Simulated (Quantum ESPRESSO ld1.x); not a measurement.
Input file for ld1.x (Quantum ESPRESSO 7.5):

```
 &input
    atom='Am',
    iswitch=1,
    rel=2,
    dft='SLA-VWN',
    config='[Rn] 5f5',
    rel_dist='energy',
    verbosity='high',
    lsmall=.true.,
    prefix='ld1',
    max_out_wfc=37,
    file_charge='ld1.rho',
 /
```

Command: `OMP_NUM_THREADS=1 ld1.x < ld1.in > ld1.out`

It prints (banner and zero overlaps left out):

```
     Program LD1 v.7.5 starts

     --------------------------- All-electron run ----------------------------

     dirac relativistic calculation

     atomic number is 95.00
     dft =SLA-VWN   lsd =0 sic =0 latt =0  beta=0.20 tr2=1.0E-14
     Exchange-correlation= SLA-VWN
                           (   1   2   0   0   0   0   0)
     mesh =2145 r(mesh) =  99.29777 a.u. xmin = -8.00 dx = 0.00800
     1 Ry =  13.60569312 eV, c = 137.03599908

     n l j   nl                  e(Ry)          e(Ha)          e(eV)
     Spin orbit split results
     1 0 0.5 1S 1( 2.00)   -9208.570010863   -4604.285005432-125288.9776694
     2 0 0.5 2S 1( 2.00)   -1743.592254823    -871.796127412 -23722.7811508
     2 1 0.5 2P 1( 2.00)   -1682.950954656    -841.475477328 -22897.7142301
     2 1 1.5 2P 1( 4.00)   -1352.628432276    -676.314216138 -18403.4473590
     3 0 0.5 3S 1( 2.00)    -447.001438645    -223.500719322  -6081.7643997
     3 1 0.5 3P 1( 2.00)    -419.481700288    -209.740850144  -5707.3392848
     3 1 1.5 3P 1( 4.00)    -342.728848662    -171.364424331  -4663.0635393
     4 0 0.5 4S 1( 2.00)    -118.314893501     -59.157446751  -1609.7561329
     4 1 0.5 4P 1( 2.00)    -105.821516192     -52.910758096  -1439.7750751
     4 1 1.5 4P 1( 4.00)     -85.463321234     -42.731660617  -1162.7877220
     3 2 1.5 3D 1( 4.00)    -299.765745201    -149.882872600  -4078.5207380
     3 2 2.5 3D 1( 6.00)    -284.484650052    -142.242325026  -3870.6108468
     5 0 0.5 5S 1( 2.00)     -29.120317497     -14.560158749   -396.2021035
     5 1 0.5 5P 1( 2.00)     -24.142137814     -12.071068907   -328.4705184
     5 1 1.5 5P 1( 4.00)     -19.090362402      -9.545181201   -259.7376124
     4 2 1.5 4D 1( 4.00)     -65.760801416     -32.880400708   -894.7212836
     4 2 2.5 4D 1( 6.00)     -62.059999288     -31.029999644   -844.3693055
     6 0 0.5 6S 1( 2.00)      -6.760985885      -3.380492942    -91.9878992
     5 2 1.5 5D 1( 4.00)     -11.823447013      -5.911723507   -160.8661917
     5 2 2.5 5D 1( 6.00)     -11.067509317      -5.533754659   -150.5811354
     4 3 2.5 4F 1( 6.00)     -36.102429702     -18.051214851   -491.1985795
     4 3 3.5 4F 1( 8.00)     -35.111004749     -17.555502374   -477.7095559
     6 1 0.5 6P 1( 2.00)      -5.246929069      -2.623464535    -71.3881068
     6 1 1.5 6P 1( 4.00)      -4.342652809      -2.171326404    -59.0848015
     5 3 2.5 5F 1( 5.00)      -3.313130786      -1.656565393    -45.0774407
     5 3 3.5 5F 1( 0.00)      -3.211947163      -1.605973582    -43.7007674
     Averaged results
     1 0     1S 1( 2.00)   -9208.570010863   -4604.285005432-125288.9776694
     2 0     2S 1( 2.00)   -1743.592254823    -871.796127412 -23722.7811508
     2 1     2P 1( 6.00)   -1462.735939736    -731.367969868 -19901.5363160
     3 0     3S 1( 2.00)    -447.001438645    -223.500719322  -6081.7643997
     3 1     3P 1( 6.00)    -368.313132538    -184.156566269  -5011.1554545
     4 0     4S 1( 2.00)    -118.314893501     -59.157446751  -1609.7561329
     4 1     4P 1( 6.00)     -92.249386220     -46.124693110  -1255.1168397
     3 2     3D 1(10.00)    -290.597088112    -145.298544056  -3953.7748033
     5 0     5S 1( 2.00)     -29.120317497     -14.560158749   -396.2021035
     5 1     5P 1( 6.00)     -20.774287539     -10.387143770   -282.6485811
     4 2     4D 1(10.00)     -63.540320139     -31.770160070   -864.5100968
     6 0     6S 1( 2.00)      -6.760985885      -3.380492942    -91.9878992
     5 2     5D 1(10.00)     -11.369884396      -5.684942198   -154.6951579
     4 3     4F 1(14.00)     -35.535901157     -17.767950579   -483.4905660
     6 1     6P 1( 6.00)      -4.644078229      -2.322039114    -63.1859032
     5 3     5F 1( 5.00)      -3.255311573      -1.627655786    -44.2907703

     final scf error:  6.6E-15 reached in  35 iterations

     Etot =  -61006.200636 Ry,  -30503.100318 Ha, -830031.644451 eV

     Ekin =   76289.545435 Ry,   38144.772718 Ha, 1037972.143687 eV
     Encl = -158673.031595 Ry,  -79336.515797 Ha,-2158856.574775 eV
     Eh   =   22360.932351 Ry,   11180.466175 Ha,  304235.983509 eV
     Exc  =    -983.646827 Ry,    -491.823414 Ha,  -13383.196872 eV
```

Run on one thread of a shared host, so times are rough (Intel(R) Xeon(R) Processor @ 2.60GHz): 0.77 s of CPU time, 1.8 s wall, 35 iterations on 2145 mesh points.
